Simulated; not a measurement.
Start from `OCN[AsH2]` and change one atom or group to get `OCNBF`.

PBE0-D4/def2-TZVP geometries, multiplicity 1. Each molecule was computed in one conformer, which needn't be the lowest.

Scalar relativity is left out up to krypton.

```
                                          property  `OCN[AsH2]`
               LUMO energy (B3LYP/def2-TZVPP) / eV        -0.27
               HOMO–LUMO gap (PBE/def2-TZVPP) / eV         5.01
size of the dipole moment (ωB97M-V/def2-TZVPP) / D         0.91
             LUMO energy (ωB97M-V/def2-TZVPP) / eV         1.76
  size of the dipole moment (B3LYP/def2-TZVPP) / D         0.86
             HOMO–LUMO gap (B3LYP/def2-TZVPP) / eV         6.77
```

Problem. Give the same properties after the change, and the shifts. (Estimate.)

Solution. The program gave:
| property | `OCNBF` | shift |
| --- | --- | --- |
| LUMO energy (B3LYP/def2-TZVPP) / eV | 0.28 | 0.55 |
| HOMO–LUMO gap (PBE/def2-TZVPP) / eV | 6.13 | 1.12 |
| size of the dipole moment (ωB97M-V/def2-TZVPP) / D | 3.18 | 2.27 |
| LUMO energy (ωB97M-V/def2-TZVPP) / eV | 2.15 | 0.39 |
| size of the dipole moment (B3LYP/def2-TZVPP) / D | 3.20 | 2.34 |
| HOMO–LUMO gap (B3LYP/def2-TZVPP) / eV | 8.11 | 1.34 |

With PBE0 the HOMO falls by 0.79 eV and the LUMO rises by 0.61 eV, so the gap widens by about 1.40 eV. PBE moves the HOMO by -0.61 eV and ωB97M-V by -0.87 eV. Dipoles are sizes alone; their direction can turn.

B3LYP here is the variant with VWN-RPA as its local correlation; programs differ in this.

Positive LUMOs are unbound, so they and the gaps depend on the basis.

Wall-clock times of runs on species here (10 atoms): PBE0-D4/def2-TZVPP single point (2 runs), 1.4 to 1.9 s each; wB97M-V/def2-TZVPP single point (2 runs), 5.5 to 7 s each; PBE0-D4/def2-TZVP relaxation (2 runs), 17 to 26 s each. They ran on 4 threads of AMD EPYC 7R43 or Arm Neoverse V2. The hosts were shared with other jobs. The program was a development build.
